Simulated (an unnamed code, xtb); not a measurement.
One start, two levels: C2H10Ge2, drawn as [GeH3][CH2][CH2][GeH3].

```xyz
14

C      1.0044    -0.4624     0.3350
C      0.6026     0.9844     0.0510
Ge    -0.6417     1.1129    -1.4499
Ge    -0.4386    -1.4639     1.1905
H      1.3061    -0.9732    -0.6038
H      1.8736    -0.4654     1.0258
H      1.5116     1.5651    -0.2130
H      0.1468     1.4452     0.9527
H     -2.0075     0.4908    -1.0652
H     -0.8539     2.6058    -1.8075
H     -0.0521     0.3682    -2.6746
H     -0.9362    -0.6892     2.4372
H      0.0948    -2.8524     1.6253
H     -1.6099    -1.6659     0.1966
```
Charge 0, spin multiplicity 1.

With GFN2-xTB in xtb 6.7.1 the first stationary point (minimum) lies 17.51 kJ/mol below the start; the intended bonds are there; point group C2.

What does B3LYP (VWN5)/def2-TZVP, restricted (unnamed code) give from the same start?

The same connectivity: the first stationary point (minimum) lies 9.43 kJ/mol below the start; the intended bonds are there; point group C2.
Bonds (Å): C1–C2 1.535, C1–Ge4 1.982, C1–H5 1.093, C1–H6 1.094, C2–Ge3 1.982, C2–H7 1.094, C2–H8 1.093, Ge3–H9 1.541, Ge3–H10 1.541, Ge3–H11 1.543, Ge4–H12 1.543, Ge4–H13 1.541, Ge4–H14 1.541; angles (°): C2–C1–Ge4 116.2, C2–C1–H5 110.9, C2–C1–H6 109.8, Ge4–C1–H5 107.4, Ge4–C1–H6 105.7, H5–C1–H6 106.2, C1–C2–Ge3 116.2, C1–C2–H7 109.8, C1–C2–H8 110.9, Ge3–C2–H7 105.7, Ge3–C2–H8 107.4, H7–C2–H8 106.2, C2–Ge3–H9 111.8, C2–Ge3–H10 109.4 (the first ones only). B3LYP (VWN5): Another start of this set ends 98.9 kJ/mol lower at this level ([CH3][GeH]([CH3])[GeH3]; Cs). Bonds are judged by distance (1.2 times the sum of covalent radii, 1.32 for bridging hydrogen, 1.5 where pieces are held stiffly; atoms across a flat four-ring of two O, N, S or halogen bridges, and doubly bridged s-block atoms, are not joined).
